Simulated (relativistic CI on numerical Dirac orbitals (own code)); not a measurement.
# Forbidden transitions in Rf²⁹⁺

Calculated at this level of theory: Dirac-Coulomb-Breit CI, separate exchange-only KLI orbitals for each configuration, model QED, unscaled Slater integrals (own radial code, finite nucleus).

Configurations in the expansion (outside the closed core [Kr] 4d10): 4f14 5s2 5p6 5d7, 4f14 5s2 5p6 5d6 5f, 4f14 5s2 5p5 5d8, 4f14 5s2 5p6 5d6 6s, 4f14 5s2 5p6 5d6 5g, 4f14 5s2 5p5 5d7 5f, 4f14 5s 5p6 5d8, 4f14 5s2 5p6 5d6 6p, 4f14 5s2 5p6 5d5 5f 6s, 4f14 5s2 5p5 5d7 5g, 4f14 5s 5p6 5d7 5f, 4f14 5s2 5p6 5d5 6s 6p, 4f14 5s2 5p6 5d6 6d, 4f14 5s2 5p5 5d7 6s, 4f14 5s2 5p6 5d6 7s, 4f14 5s 5p6 5d7 6s, 4f13 5s2 5p6 5d8, 4f14 5s2 5p6 5d5 6s2, 4f14 5s2 5p6 5d4 5f 6s2, 4f14 5s2 5p6 5d4 5g 6s2, 4f14 5s2 5p5 5d5 5f 6s2, 4f14 5p6 5d9, 4f14 5p5 5d10, 4f14 5p5 5d9 5f. Double excitations out of closed p, d and f shells are left out; levels of such configurations are missing from the list, as are those of other unlisted configurations, and high levels can miss mixing partners. These lack a partner that the ground configuration has and come out too high: 4f14 5s2 5p5 5d7 5g, 4f14 5s2 5p5 5d7 6s, 4f13 5s2 5p6 5d8.

```
λ vac (nm)                         Lower                               Upper  Type   A (s⁻¹)  E lower (cm⁻¹)  E upper (cm⁻¹)
    6.3437   4f14 5s2 5p6 5d7 4F_9/2 [1]     4f14 5s2 5p6 5d6 6s 4P_5/2 [89]    E2  3.25e+07               0         1576363
    6.3505   4f14 5s2 5p6 5d7 2D_5/2 [3]    4f14 5s2 5p6 5d6 6s 4P_1/2 [126]    E2  5.73e+07           49927         1624599
    6.3560   4f14 5s2 5p6 5d7 4F_9/2 [1]     4f14 5s2 5p6 5d6 6s 2F_7/2 [87]    E2  5.19e+07               0         1573321
    6.4198   4f14 5s2 5p6 5d7 2P_3/2 [2]     4f14 5s2 5p6 5d6 6s 2D_3/2 [99]    E2  5.05e+07           29467         1587156
    6.4298   4f14 5s2 5p6 5d7 4F_9/2 [1]     4f14 5s2 5p6 5d6 6s 4F_9/2 [76]    E2  2.60e+07               0         1555250
    6.4646   4f14 5s2 5p6 5d7 2P_3/2 [2]     4f14 5s2 5p6 5d6 6s 4P_5/2 [89]    E2  5.19e+06           29467         1576363
    6.4773   4f14 5s2 5p6 5d7 2P_3/2 [2]     4f14 5s2 5p6 5d6 6s 2F_7/2 [87]    E2  1.09e+07           29467         1573321
    6.5052   4f14 5s2 5p6 5d7 2D_5/2 [3]     4f14 5s2 5p6 5d6 6s 2D_3/2 [99]    E2  2.46e+07           49927         1587156
    6.5512   4f14 5s2 5p6 5d7 2D_5/2 [3]     4f14 5s2 5p6 5d6 6s 4P_5/2 [89]    E2  5.60e+06           49927         1576363
    6.5643   4f14 5s2 5p6 5d7 2D_5/2 [3]     4f14 5s2 5p6 5d6 6s 2F_7/2 [87]    E2  2.45e+07           49927         1573321
    6.6431   4f14 5s2 5p6 5d7 2D_5/2 [3]     4f14 5s2 5p6 5d6 6s 4F_9/2 [76]    E2  2.26e+06           49927         1555250
    7.2079  4f14 5s2 5p6 5d7 2H_11/2 [9]  4f14 5s2 5p6 5d6 5f 2K°_15/2 [112]    M2  3.58e+04          216561         1603924
    44.069   4f14 5s2 5p6 5d7 4F_7/2 [4]        4f14 5s2 5p6 5d7 2G_7/2 [17]    M1  4.48e+04          180299          407215
    46.004  4f14 5s2 5p6 5d7 4F_5/2 [13]        4f14 5s2 5p6 5d7 2D_3/2 [19]    M1  2.48e+05          379771          597146
    47.567   4f14 5s2 5p6 5d7 4F_9/2 [5]        4f14 5s2 5p6 5d7 2G_7/2 [17]    M1  6.19e+04          196987          407215
    49.025   4f14 5s2 5p6 5d7 4F_9/2 [5]        4f14 5s2 5p6 5d7 2H_9/2 [15]    M1  8.82e+04          196987          400963
    50.132   4f14 5s2 5p6 5d7 4F_7/2 [4]        4f14 5s2 5p6 5d7 4F_5/2 [13]    M1  2.41e+05          180299          379771
    50.765   4f14 5s2 5p6 5d7 4F_9/2 [1]         4f14 5s2 5p6 5d7 4F_9/2 [5]    M1  8.94e+04               0          196987
    54.354   4f14 5s2 5p6 5d7 4P_3/2 [6]        4f14 5s2 5p6 5d7 4P_3/2 [14]    M1  1.14e+05          203673          387651
    55.464   4f14 5s2 5p6 5d7 4F_9/2 [1]         4f14 5s2 5p6 5d7 4F_7/2 [4]    M1  1.40e+05               0          180299
```

Terms are leading LS components. Brackets give the number of a level in order of energy, since labels repeat. The list gives strong lines, with weight on those to low levels, among the lowest 400 of 9178 levels, so that lines to higher ones, which can be the strongest, are missing. Levels whose partners in the same complex of configurations lie outside the list can be far off, and so can their lines. Rates are taken at the computed energies, electric ones in the length gauge.

At this charge energies of transitions that change n are usually good to better than 1 %, and those within a shell (Δn = 0) to a few per cent. Terms inside the open d or f shell come out 10 to 20 % too wide with unscaled integrals.

LS names give the leading component of a level, which can be under half, so a name can repeat, a term be missing and a line seem to break the LS rules.

Run time: the calculation behind this took 11 s (wall time) on one thread of AMD EPYC 7B13 (Zen 3). The host was shared, so the time is rough.
